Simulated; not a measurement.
Reactions of ClF2GeH3Si (`[F][Ge]([F])([SiH3])[Cl]`).

Computed with an electronic-structure code on PBE0-D4/def2-TZVP structures; ΔE is electronic, products minus reactants. CCSD(T)/CBS adds triple-zeta CCSD(T) − MP2 to the extrapolated MP2 energy (def2 sets, frozen cores). DFT in def2-TZVPP. def2 core potentials past Kr. For Ge, In, Se outer-core shells are correlated without core-valence functions, which leaves a few kJ/mol of doubt a bond. Scalar relativity is left out up to krypton. One conformer a species, not always the lowest.

```csv
reaction,PBE-D4 (kJ/mol)
`[F][Ge]([F])([SiH3])[Cl]` + `BC(F)F` → `BC(F)[SiH3]` + `[F][Ge]([F])([F])[Cl]`,-81
`[F][Ge]([F])([SiH3])[Cl]` + `C#CBO` → `C#[C][Ge]([F])([F])[Cl]` + `OB[SiH3]`,101
`[F][Ge]([F])([SiH3])[Cl]` + `NC(Cl)=[Se]` → `[SiH3]NC(Cl)=[Se]` + `[F][GeH]([F])[Cl]`,-3
`[F][Ge]([F])([SiH3])[Cl]` + `C[Si](C)(C)Cl` → `[CH3][Ge]([F])([F])[SiH3]` + `C[Si](C)(Cl)Cl`,-21
`[F][Ge]([F])([SiH3])[Cl]` + `N#[C][In]([Cl])[Cl]` → `N#[C][Ge]([F])([F])[Cl]` + `[SiH3][In]([Cl])[Cl]`,4
```

Task: Give the CCSD(T)/CBS values in the same order. (Estimate.)

Result: The calculation gave: -92, 89, -23, -26, 7 kJ/mol.

Largest T1 diagnostic: 0.016, for `NC(Cl)=[Se]`.

Wall times of runs on species here (5 to 14 atoms): PBE-D4/def2-TZVPP single point (16 runs), 1.1 to 3.8 s each; PBE0-D4/def2-TZVP vibrational analysis (15 runs), 49 s to 4.7 min each. They ran on 2 to 4 threads of various AMD EPYC, Arm Neoverse and Intel Xeon processors (where recorded). Some hosts were shared, so the times are rough. The program was a development build.
